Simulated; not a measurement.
Initial-state core-level shifts of the protactinium ion Pa2+ when its valence configuration changes from [Rn] 5f2 6d1. All-electron calculation, non-relativistic Kohn-Sham, LDA (Slater exchange, Perdew-Wang correlation), spin-polarised, spherical densities, point nucleus; open shells are filled with parallel spins first (spin-orbit coupling, left out, can overturn this in heavy ions); relativity is left out, which matters for an element this heavy. Program: a radial shooting solver on a logarithmic mesh with Libxc functionals. Shifts are changes of the shell-averaged eigenvalues in eV (positive: less bound); the change of the density at the nucleus, which sets a Mossbauer isomer shift, is in e/bohr^3, on a base of 5.43e+05.

valence               4s       5s       5p       6p  density at nucleus
5f3               +5.544   +5.290   +5.217   +2.252               -8.38
6d1 7p2          -19.279  -18.323  -18.118  -10.326              +24.35
5f1 6d1 7p1       -9.379   -8.980   -8.888   -5.195              +11.55
5f2 7p1           -3.330   -3.305   -3.305   -2.937               +2.16
5f1 6d2           -5.934   -5.575   -5.486   -2.219               +9.25
5f1.5 6d1.5       -2.923   -2.758   -2.715   -1.115               +4.53
5f2 7s1           -2.523   -2.503   -2.503   -2.190              +16.26
6d2 7p1          -15.736  -14.850  -14.652   -7.405              +21.66
5f1 6d0.5 7p1.5  -11.096  -10.672  -10.578   -6.643              +12.81

Time and hardware: 10 timed runs behind this needed 0.19 to 0.21 s of wall time each (median 0.2 s), on one thread (processor not recorded).
